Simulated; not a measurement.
Consider the formal exchange of groups at the Si–O bond: `O[SiH2][CH2][SbH2]` + CH₄ → `C[SiH2][CH2][SbH2]` + H₂O.

Gas-phase electronic energies from the program, PBE0-D4/def2-TZVP geometries. CBS: MP2 limit from def2 TZ/QZ plus the TZ coupled-cluster correction, frozen cores. This one scheme is used for every species. DFT in def2-TZVPP. Elements past krypton have def2 core potentials. For Sb outer-core shells are correlated without core-valence functions, which leaves a few kJ/mol of doubt a bond. Each species was taken in one conformer, which may not be the lowest.

```csv
level,ΔE (kcal/mol)
revPBE-D4,21.9
CAM-B3LYP-D4,26.1
CCSD/def2-SVP,24.5
HF/def2-TZVPP,28.8
```

What does CCSD(T)/CBS give? (Estimate.)

The program gave: +23.6 kcal/mol. The listed levels differ from it by -1.7, 2.5, 0.9, 5.2 kcal/mol.

What do rigid-rotor, harmonic-oscillator terms from PBE0-D4/def2-TZVP frequencies (298.15 K, 1 bar) make of the CCSD(T)/CBS value? (Best estimate.)

Computed: ΔZPE = -0.5 kcal/mol, ΔH = +23.3 kcal/mol, ΔS = 16 J/(mol·K), ΔG = +22.2 kcal/mol. Modes under 50 cm⁻¹ make the entropy rough.

Largest T1 diagnostic among the species: 0.013.

The D4 term adds −1.1 kcal/mol with B3LYP and −0.7 kcal/mol with PBE0; it sums over pairs of atoms, weighted by their polarisabilities, and B3LYP, whose exchange is more repulsive, gets the larger term. In def2-TZVPP, CCSD(T) changes the Hartree–Fock value by −4.7 kcal/mol (the triples alone add −0.5 kcal/mol) and MP2 changes it by −4.4 kcal/mol. Leaving LDA and LC-ωPBE aside and taking each functional with its dispersion term where it has one, the values, not all of them listed here, spread over 4.5 kcal/mol, from revPBE-D4 to BHLYP-D4.

CCSD(T)/CBS has its own doubt, a few kJ/mol and more with outer-core shells, so smaller differences from it don't rank the levels.

B3LYP here is the variant with VWN-RPA as its local correlation; programs differ in this.

Wall times of runs on species here (3 to 13 atoms): revPBE-D4/def2-TZVPP single point (4 runs), 0.2 to 1.9 s each; BHLYP-D4/def2-TZVPP single point (4 runs), 0.25 to 3.9 s each; CCSD(T)/def2-SVP single point (4 runs), 0.15 to 6.5 s each; CCSD(T)/def2-TZVPP single point (4 runs), 0.3 s to 3.5 min each. They ran on 2 to 4 threads of Arm Neoverse V2 or Intel Xeon Platinum 8488C (where recorded). Some hosts were shared, so the times are rough. The program was a development build.
